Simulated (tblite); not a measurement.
Species: C8H13BS.
SMILES with atom numbers: `[BH2:1][C@@H:2]1[C@H:3]([C:4]#[C:5][CH3:6])[C@:7]1([CH3:8])[S:9][CH3:10]` (hydrogens: H11, H12 on B1; H13 on C2; H14 on C3; H15, H16, H17 on C6; H18, H19, H20 on C8; H21, H22, H23 on C10)

Computed with GFN2-xTB (tblite), gas phase: L-BFGS steps from a force-field or distance-geometry start until the largest atomic force falls under 0.01 eV/Å.

The end geometry, which sets the zero of energy:
```
atom  x, y, z in Å
B1     -0.5839   -1.9524    0.3251
C2     -0.5207   -1.0201   -0.8981
C3      0.6745   -0.0798   -1.1386
C4      1.7508   -0.0338   -0.2017
C5      2.6536    0.0194    0.5866
C6      3.7404    0.0764    1.5378
C7     -0.6597    0.4990   -0.8071
C8     -1.4446    1.2087   -1.8825
S9     -0.8658    1.2513    0.8219
C10    -2.4546    0.5102    1.2913
H11    -1.1810   -2.9570    0.2443
H12    -0.0348   -1.6753    1.3191
H13    -0.9469   -1.3984   -1.8251
H14     0.9999    0.0128   -2.1718
H15     4.3313    0.9778    1.3766
H16     3.3417    0.0920    2.5518
H17     4.3852   -0.7952    1.4234
H18    -1.1726    2.2635   -1.8980
H19    -2.5150    1.1344   -1.6923
H20    -1.2407    0.7809   -2.8627
H21    -3.2404    0.8477    0.6212
H22    -2.6660    0.8392    2.3035
H23    -2.3555   -0.5743    1.2583
```

**Question.** These geometries come from the run, each turned onto the end geometry. Order them by energy, lowest first.
A.
```
atom  x, y, z in Å
B1     -0.6045   -1.9036    0.3522
C2     -0.5328   -0.9870   -0.8844
C3      0.6632   -0.0463   -1.1186
C4      1.7347   -0.0011   -0.1757
C5      2.6473    0.0230    0.6032
C6      3.7577    0.0466    1.5292
C7     -0.6794    0.5303   -0.8125
C8     -1.4371    1.2327   -1.9126
S9     -0.9305    1.2978    0.8015
C10    -2.4528    0.4438    1.2951
H11    -1.2323   -2.8901    0.2912
H12    -0.0087   -1.6467    1.3265
H13    -0.9546   -1.3749   -1.8090
H14     1.0059    0.0455   -2.1463
H15     4.3623    0.9391    1.3696
H16     3.3868    0.0502    2.5542
H17     4.3878   -0.8302    1.3758
H18    -1.1105    2.2702   -1.9686
H19    -2.5109    1.2265   -1.7276
H20    -1.2601    0.7558   -2.8745
H21    -3.2276    0.5774    0.5480
H22    -2.7680    0.8836    2.2336
H23    -2.2407   -0.6155    1.4327
```
B.
```
atom  x, y, z in Å
B1     -0.5856   -2.0230    0.2384
C2     -0.5143   -1.0427   -0.9462
C3      0.6819   -0.0997   -1.1602
C4      1.7730   -0.0772   -0.2379
C5      2.6812    0.0089    0.5422
C6      3.7414    0.0890    1.5233
C7     -0.6442    0.4714   -0.7817
C8     -1.4365    1.2482   -1.8044
S9     -0.8140    1.1542    0.8821
C10    -2.4665    0.5167    1.3254
H11    -1.2203   -3.0037    0.1388
H12    -0.0143   -1.7905    1.2340
H13    -0.9468   -1.3774   -1.8857
H14     0.9847    0.0529   -2.1931
H15     4.3153    1.0068    1.3920
H16     3.3040    0.0904    2.5218
H17     4.4158   -0.7627    1.4318
H18    -1.0938    2.2816   -1.8215
H19    -2.4975    1.2554   -1.5553
H20    -1.3187    0.8263   -2.8005
H21    -2.9980    0.2201    0.4271
H22    -3.0018    1.3191    1.8249
H23    -2.3498   -0.3372    1.9878
```
C.
```
atom  x, y, z in Å
B1     -0.5793   -1.9641    0.2773
C2     -0.4602   -0.9909   -0.9242
C3      0.6950   -0.0502   -1.1471
C4      1.8032    0.0084   -0.2492
C5      2.6862    0.0512    0.5604
C6      3.7707    0.1292    1.5110
C7     -0.6816    0.4870   -0.7884
C8     -1.3430    1.2963   -1.8799
S9     -0.9525    1.0464    0.9174
C10    -2.5961    0.3639    1.3647
H11    -1.6444   -2.1551    0.7158
H12     0.3381   -2.5621    0.6771
H13    -0.9096   -1.4558   -1.7973
H14     0.9715    0.1321   -2.1818
H15     4.3449    1.0416    1.3670
H16     3.3912    0.1300    2.5279
H17     4.4441   -0.7161    1.4098
H18    -0.7336    2.1716   -2.1147
H19    -2.3297    1.6430   -1.5828
H20    -1.4550    0.7024   -2.7866
H21    -3.1121   -0.0217    0.4901
H22    -3.1729    1.1671    1.8184
H23    -2.4795   -0.4271    2.0982
```
D.
```
atom  x, y, z in Å
B1     -0.5558   -2.0505    0.2439
C2     -0.4932   -1.0245   -0.9055
C3      0.6878   -0.0786   -1.1549
C4      1.7853   -0.0458   -0.2501
C5      2.6749    0.0091    0.5499
C6      3.7329    0.1015    1.5222
C7     -0.6342    0.4817   -0.7389
C8     -1.4253    1.2356   -1.7782
S9     -0.8188    1.1647    0.9221
C10    -2.4811    0.5246    1.2953
H11    -1.3937   -2.8616    0.1892
H12     0.2109   -2.0454    1.1213
H13    -0.9758   -1.3233   -1.8313
H14     0.9728    0.0650   -2.1957
H15     4.2866    1.0246    1.3689
H16     3.2978    0.1046    2.5185
H17     4.4110   -0.7430    1.4276
H18    -1.0382    2.2500   -1.8669
H19    -2.4742    1.2844   -1.4967
H20    -1.3594    0.7559   -2.7546
H21    -2.9493    0.2009    0.3738
H22    -3.0753    1.3129    1.7465
H23    -2.3906   -0.3156    1.9765
```
E.
```
atom  x, y, z in Å
B1     -0.5979   -1.9092    0.3526
C2     -0.5217   -0.9953   -0.8843
C3      0.6741   -0.0580   -1.1316
C4      1.7540   -0.0151   -0.1982
C5      2.6614    0.0215    0.5864
C6      3.7532    0.0551    1.5338
C7     -0.6616    0.5232   -0.8084
C8     -1.4481    1.2190   -1.8910
S9     -0.8993    1.2849    0.8108
C10    -2.4502    0.4672    1.2755
H11    -1.2197   -2.9001    0.2919
H12    -0.0304   -1.6341    1.3369
H13    -0.9500   -1.3821   -1.8062
H14     1.0008    0.0274   -2.1652
H15     4.3558    0.9513    1.3851
H16     3.3576    0.0606    2.5494
H17     4.3873   -0.8225    1.4047
H18    -1.1608    2.2681   -1.9400
H19    -2.5158    1.1693   -1.6793
H20    -1.2682    0.7627   -2.8625
H21    -3.2328    0.7163    0.5650
H22    -2.7149    0.8254    2.2646
H23    -2.2774   -0.6087    1.2931
```

**Answer.** E (0.003 eV), A (0.010 eV), B (0.062 eV), D (0.110 eV), C (0.339 eV).

In the order of the answer:

```
step  E above end (eV)  largest force (eV/Å)  rms force component (eV/Å)  rms distance from end (Å)  rms bond change (Å)  bond most changed (Å)
 120             0.003                  0.03                       0.010                      0.052                0.001           C2–C7 -0.001
 102             0.010                  0.08                       0.023                      0.095                0.001           C2–C7 -0.002
  53             0.062                  0.09                       0.027                      0.280                0.003          S9–C10 +0.011
  39             0.110                  0.20                       0.059                      0.319                0.003           C2–C3 -0.006
   6             0.339                  0.32                       0.097                      0.482                0.012           C2–C3 -0.033
```

The cost below is that of the whole relaxation. On an Arm Neoverse N1 with one thread, no GPU, on a shared host, this took 2.5 s.
